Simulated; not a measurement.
A set of 12 reactions (isomerisation), with CCSD(T)/CBS values in kJ/mol:

```csv
reaction,ΔE
`N=[C](S)[GeH3]` → `C[S][Ge][NH2]`,-208.4
`CB1O[SiH2]1` → `[SiH3]C1BO1`,151.8
`[SiH3]/C=C/C[SiH3]` → `CC1([SiH3])C[SiH2]1`,33.1
`[SiH3]NCBCl` → `BC[SiH](N)Cl`,-126.8
`C#C[CH2][AlH][CH2]O` → `C=C(C)[CH]1[O][AlH]1`,-117.7
`C=CN(C)[SiH3]` → `CC(=N)C[SiH3]`,-3.6
`C=C[SiH](O)O` → `O=C(O)C[SiH3]`,208.5
`F/C(S)=C\[SiH3]` → `C=C(F)S[SiH3]`,-49.0
`C=CSBO` → `BCC(O)=S`,222.2
`F[C@H]1[C@H](F)C1(F)F` → `F/C=C/C(F)(F)F`,-155.2
`C[SiH](C)[AlH][NH2]` → `C[NH][Al]([CH3])[SiH3]`,68.5
`[SiH3]C=C=C[SiH3]` → `CC1=C[SiH2][SiH2]1`,-73.0
```

Program: an electronic-structure code. Geometries: PBE0-D4/def2-TZVP. ΔE: electronic, gas phase. CCSD(T)/CBS adds triple-zeta CCSD(T) − MP2 to the extrapolated MP2 energy (def2 sets, frozen cores). Double bonds are as drawn, so ΔE can hold a change between cis and trans. Functionals use def2-TZVPP. B3LYP here is the variant with VWN-RPA as its local correlation; programs differ in this. For Ge outer-core shells are correlated without core-valence functions, which leaves a few kJ/mol of doubt a bond. Scalar relativity is left out up to krypton. Each species was taken in one conformer, which may not be the lowest.

Task: Give the mean, mean absolute and largest difference (level minus CCSD(T)/CBS, kJ/mol) for: PBE0-D4, ωB97M-V, PBE, r2SCAN, PBE0, B3LYP, MP2/def2-TZVPP, SCS-MP2/def2-TZVPP, CCSD/def2-TZVPP, CCSD(T)/def2-TZVPP, HF/def2-QZVPP, SCS-MP2/def2-QZVPP, HF/CBS(def2), CCSD/CBS(def2). (Best estimate.)

Result: The calculation gave: 
| level | mean | mean absolute | largest |
| --- | --- | --- | --- |
| PBE0-D4 | -5.1 | 9.5 | -34.8 |
| ωB97M-V | -1.8 | 4.4 | -18.2 |
| PBE | -4.8 | 10.5 | -46.7 |
| r2SCAN | -3.3 | 7.5 | -27.1 |
| PBE0 | -4.3 | 9.2 | -35.6 |
| B3LYP | 2.8 | 9.0 | 25.7 |
| MP2/def2-TZVPP | -0.3 | 3.0 | -10.1 |
| SCS-MP2/def2-TZVPP | 2.0 | 4.3 | 13.8 |
| CCSD/def2-TZVPP | 2.3 | 4.7 | 15.0 |
| CCSD(T)/def2-TZVPP | 0.9 | 4.7 | 18.7 |
| HF/def2-QZVPP | 7.7 | 13.2 | 42.1 |
| SCS-MP2/def2-QZVPP | 1.7 | 2.3 | 7.4 |
| HF/CBS(def2) | 7.7 | 13.1 | 42.1 |
| CCSD/CBS(def2) | 1.4 | 2.1 | 7.1 |

The largest T1 diagnostic in the set is 0.016, for `BCC(O)=S` (customary mark 0.02).

CCSD(T)/CBS is a level of theory with its own doubt, and the functionals carry their triple-zeta basis error, so these figures describe this set and don't rank the functionals.

Wall-clock times of runs on species here (9 to 15 atoms): PBE0-D4/def2-TZVPP single point (24 runs), 1.4 to 5.5 s each on 2 to 4 threads; wB97M-V/def2-TZVPP single point (24 runs), 4.5 to 19 s each on 2 to 4 threads; PBE0-D4/def2-TZVP relaxation (24 runs), 7.5 s to 2.1 min each on 2 to 4 threads, plus one NVIDIA H100 GPU for 2 of the runs; CCSD(T)/def2-TZVPP single point (24 runs), 4.6 s to 23 min each on 2 to 4 threads, plus one NVIDIA H100 GPU for 2 of the runs. They ran on various AMD EPYC, Arm Neoverse and Intel Xeon processors (where recorded). Some hosts and some GPUs were shared with other jobs. The program was a development build.
